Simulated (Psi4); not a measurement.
Psi4 was given this input:
```
memory 2 GB

molecule mol {
-1 1
O     0.003314   -0.000725    1.150856
C    -0.004809    1.109162    0.264486
C     0.006188   -1.058636    0.303081
C    -0.007157    0.814847   -1.065555
C     0.000394   -0.645473   -0.989758
H    -0.008079    2.061582    0.790059
H     0.012447   -2.041602    0.763395
H     0.001421   -1.333575   -1.833820
}

set {
  basis 6-31g
  reference rks
}

energy('pbe0')
print_variables()
```

Task: Predict the nuclear repulsion energy from PBE0/6-31G (Psi4).

Result: 150.7819 Eh

Task: Estimate the total energy that PBE0/6-31G returns for this input.

Result: -229.0126 Eh

Task: What number of basis functions does PBE0/6-31G give?

Result: 51

A gas-phase anion may not be bound at this level; its values then depend on the basis.
